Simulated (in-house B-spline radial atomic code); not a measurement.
Ionisation energies along the 43-electron series, configuration 1s2 2s2 2p6 3s2 3p6 3d10 4s2 4p6 4d3/2(4) 4d5/2(3), as differences of self-consistent energies. Dirac energy differences include first-order Breit, QED and recoil terms. NIST's values go from ground level to ground level; the uncertainty of those that are theory runs from under 0.1 % in few-electron ions to several per cent in heavy many-electron ones. Computed with a radial B-spline atomic code at the basis-set limit: Dirac-Hartree-Fock, jj configuration that fills j = l - 1/2 first, finite nuclei.

A number in brackets counts the electrons of a j subshell.

```
  ion     configuration after  ionisation energy (eV)  IE/(q+1)² (eV)  -ε less Coulomb ΔSCF (eV)  Breit and QED recoil part (eV)  tabulated value (eV)  computed minus tabulated (eV)
Am52+  [Kr] 4d3/2(4) 4d5/2(2)                  3098.8          1.1032                     1.3822                         -1.8859                  3101                             -2
Cm53+  [Kr] 4d3/2(4) 4d5/2(2)                  3204.6           1.099                     1.3835                         -1.9881                  3207                             -2
Bk54+  [Kr] 4d3/2(4) 4d5/2(2)                  3312.1          1.0949                     1.3848                         -2.0938                  3315                             -3
Cf55+  [Kr] 4d3/2(4) 4d5/2(2)                  3421.3           1.091                     1.3861                          -2.203                  3424                             -3
Es56+  [Kr] 4d3/2(4) 4d5/2(2)                  3532.2          1.0872                     1.3873                         -2.3158                  3535                             -3
Fm57+  [Kr] 4d3/2(4) 4d5/2(2)                  3644.9          1.0835                     1.3884                         -2.4323                  3647                             -2
Md58+  [Kr] 4d3/2(4) 4d5/2(2)                  3759.4            1.08                     1.3895                         -2.5525                  3762                             -3
No59+  [Kr] 4d3/2(4) 4d5/2(2)                  3875.6          1.0765                     1.3905                         -2.6765                  3878                             -2
Lr60+  [Kr] 4d3/2(4) 4d5/2(2)                  3993.5          1.0732                     1.3915                         -2.8043                  3996                             -3
Rf61+  [Kr] 4d3/2(4) 4d5/2(2)                  4113.2            1.07                     1.3924                         -2.9361                  4116                             -3
Db62+  [Kr] 4d3/2(4) 4d5/2(2)                  4234.6          1.0669                     1.3932                         -3.0717                  4237                             -2
Sg63+  [Kr] 4d3/2(4) 4d5/2(2)                  4357.7          1.0639                      1.394                         -3.2114                  4360                             -2
Bh64+  [Kr] 4d3/2(4) 4d5/2(2)                  4482.6           1.061                     1.3947                         -3.3552                  4486                             -3
Hs65+  [Kr] 4d3/2(4) 4d5/2(2)                  4609.3          1.0581                     1.3954                         -3.5032                  4610                             -1
```

Run times: 28 timed runs behind this took 0.35 to 0.6 s of wall time each (median 0.51 s), on one thread (processor not recorded).
